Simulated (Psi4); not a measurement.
Input for Psi4:
```
memory 2 GB

molecule mol {
-1 1
O     1.389920   -0.281761   -0.581483
S    -0.134456    0.024009    0.020263
O     0.121200   -0.014390    1.458586
O    -0.970632   -1.053488   -0.469618
O    -0.493940    1.335434   -0.483789
H     1.778901   -0.270498    0.286219
}

set {
  basis sto-3g
  reference rks
}

energy('b3lyp')
print_variables()
```

What does this run give for the nuclear repulsion energy, total energy, number of basis functions?


```yaml
nuclear_repulsion_energy: 277.0386 Eh
total_energy: -18789.7358 eV
number_of_basis_functions: 30
```

A gas-phase anion may not be bound at this level; its values then depend on the basis.
